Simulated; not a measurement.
`[CH3][In]([NH2])[O][SiH3]` + CH₃OH → `C[O][In]([CH3])[NH2]` + silanol  (ligand exchange at the In–O bond)

Gas-phase electronic energies from the program, PBE0-D4/def2-TZVP geometries. CBS: MP2 limit from def2 TZ/QZ plus the TZ coupled-cluster correction, frozen cores. This one scheme is used for every species. Functionals use def2-TZVPP. B3LYP here is the variant with VWN-RPA as its local correlation; programs differ in this. def2 core potentials past Kr. For In outer-core shells are correlated without core-valence functions, which leaves a few kJ/mol of doubt a bond. One conformer a species, not always the lowest.

`[CH3][In]([NH2])[O][SiH3]`:

Cartesian coordinates in Å:
```
C 2.234 1.554 0.354
In 0.435 0.621 -0.273
N -0.826 0.752 -1.827
O -0.129 -0.942 0.849
Si -1.359 -1.991 0.875
H 3.001 0.788 0.469
H 2.068 2.030 1.320
H 2.565 2.300 -0.367
H -1.721 0.295 -1.729
H -0.935 1.623 -2.324
H -1.968 -2.067 2.234
H -2.450 -1.601 -0.075
H -0.916 -3.364 0.494
```

CH₃OH:

Z-matrix (Å, degrees):
```
C
O 1 1.409
H 1 1.097 2 112.4
H 1 1.090 2 107.0 3 -118.5
H 1 1.097 2 112.4 3 123.0
H 2 0.959 1 108.5 3 -61.6
```

`C[O][In]([CH3])[NH2]`:

```xyz
13

C    -0.274   -2.048    1.179
O     0.578   -0.956    0.996
In    0.135    0.533   -0.260
C     1.567    2.091   -0.464
N    -1.587    0.115   -1.222
H    -0.487   -2.589    0.244
H    -1.242   -1.766    1.621
H     0.196   -2.762    1.866
H     2.428    1.863    0.162
H     1.135    3.043   -0.153
H     1.884    2.173   -1.503
H    -2.114    0.852   -1.666
H    -2.218   -0.549   -0.800
```

`O[SiH3]`:

Z-matrix (Å, degrees):
```
Si
O 1 1.648
H 1 1.489 2 111.7
H 1 1.489 2 111.7 3 120.9
H 1 1.481 2 105.9 3 -119.6
H 2 0.957 1 117.9 3 -60.5
```

| level | ΔE (kJ/mol) | difference from CCSD(T)/CBS |
| --- | --- | --- |
| BLYP-D4 | 26.2 | -5.6 |
| PBE0-D4 | 30.5 | -1.3 |
| B3LYP-D4 | 29.9 | -1.9 |
| r2SCANh-D4 | 30.4 | -1.4 |
| B2PLYP | 29.8 | -2.0 |
| PBE-QIDH | 32.2 | 0.4 |
| PBE | 25.1 | -6.7 |
| revPBE | 25.2 | -6.6 |
| PBE0 | 29.5 | -2.3 |
| B3LYP | 28.4 | -3.4 |
| CCSD/def2-SVP | 35.9 | 4.1 |
| MP2/def2-TZVPP | 31.5 | -0.3 |
| SCS-MP2/def2-TZVPP | 32.6 | 0.8 |
| SCS-MP2/def2-QZVPP | 32.8 | 1.0 |
| MP2/CBS(def2) | 31.5 | -0.3 |
| CCSD/CBS(def2) | 32.8 | 1.0 |
| CCSD(T)/CBS | 31.8 | 0 |

Largest T1 diagnostic among the species: 0.015.

From BLYP to BHLYP (50 % exact exchange), in def2-TZVPP and without D4, ΔE moves by +7.8 kJ/mol. At CCSD(T), def2-SVP lies +3.5 kJ/mol from the extrapolated value and def2-TZVPP +0.1 kJ/mol.

CCSD(T)/CBS has its own doubt, a few kJ/mol and more with outer-core shells, so smaller differences from it don't rank the levels.

Wall times of runs on species here (6 to 13 atoms): PBE0-D4/def2-TZVPP single point (4 runs), 1 to 7 s each on 2 threads, plus one NVIDIA H100 GPU for 2 of the runs; CCSD(T)/def2-SVP single point (4 runs), 0.4 to 12 s each on 2 threads, plus one NVIDIA H100 GPU for 2 of the runs; r2SCANh-D4/def2-TZVPP single point (4 runs), 1.7 to 14 s each on 2 threads, plus one NVIDIA H100 GPU for 2 of the runs; MP2/def2-QZVPP single point (3 runs), 3.4 to 15 s each on 2 threads, plus one NVIDIA H100 GPU for 2 of the runs; PBE0-D4/def2-TZVP relaxation (4 runs), 6 to 78 s each on 2 threads, plus one NVIDIA H100 GPU for 2 of the runs; CCSD(T)/def2-QZVPP single point, 87 s on 2 threads. The processor was AMD EPYC 7R13 (where recorded). Some hosts and some GPUs were shared with other jobs. The program was a development build.
